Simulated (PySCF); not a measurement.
## Cost of response and excited-state runs on SMILES C#CC#Cc1ncncn1, C₇H₃N₃

Molfile (atoms numbered from 1):
```
C7H3N3
     RDKit          3D

 13 13  0  0  0  0  0  0  0  0999 V2000
    4.4945   -1.2000    0.3867 C   0  0  0  0  0  0  0  0  0  0  0  0
    3.3339   -0.8891    0.2849 C   0  0  0  0  0  0  0  0  0  0  0  0
    2.0309   -0.5409    0.1719 C   0  0  0  0  0  0  0  0  0  0  0  0
    0.8637   -0.2299    0.0715 C   0  0  0  0  0  0  0  0  0  0  0  0
   -0.4938    0.1319   -0.0444 C   0  0  0  0  0  0  0  0  0  0  0  0
   -1.3713   -0.8234   -0.3682 N   0  0  0  0  0  0  0  0  0  0  0  0
   -2.6211   -0.4221   -0.4616 C   0  0  0  0  0  0  0  0  0  0  0  0
   -3.0521    0.8147   -0.2652 N   0  0  0  0  0  0  0  0  0  0  0  0
   -2.1036    1.6828    0.0521 C   0  0  0  0  0  0  0  0  0  0  0  0
   -0.8226    1.4087    0.1770 N   0  0  0  0  0  0  0  0  0  0  0  0
    5.5040   -1.4706    0.4753 H   0  0  0  0  0  0  0  0  0  0  0  0
   -3.3602   -1.1700   -0.7219 H   0  0  0  0  0  0  0  0  0  0  0  0
   -2.4068    2.7085    0.2242 H   0  0  0  0  0  0  0  0  0  0  0  0
  1  2  3  0
  2  3  1  0
  3  4  3  0
  4  5  1  0
  5  6  2  0
  6  7  1  0
  7  8  2  0
  8  9  1  0
  9 10  2  0
 10  5  1  0
  1 11  1  0
  7 12  1  0
  9 13  1  0
M  END
```

PySCF with density fitting, on 1 thread of an Arm Neoverse V1, shared host. Command: `OMP_NUM_THREADS=1 python excited_run.py task.json out`

Question: How long does each of these runs take, and how much memory?
- first hyperpolarisability, PBE0/def2-SVPD; wavelengths [1064] nm; writes grids
- excited states, PBE0/def2-SVP; Tamm-Dancoff; spin-orbit couplings; 5 states; 6 triplets; quadratic response for 4 states; writes grids
- excited states, BHandHLYP/def2-SVPD; two-photon moments; 6 states; quadratic response for 5 states; 0 triplets

Answer: 
```tsv
run	level	basis functions	wall time	peak memory (GiB)
first hyperpolarisability	PBE0/def2-SVPD	224	43 s	0.81
excited states	PBE0/def2-SVP	155	29 s	0.66
excited states	BHandHLYP/def2-SVPD	224	44 s	0.84
```
Times from a shared host are rough.
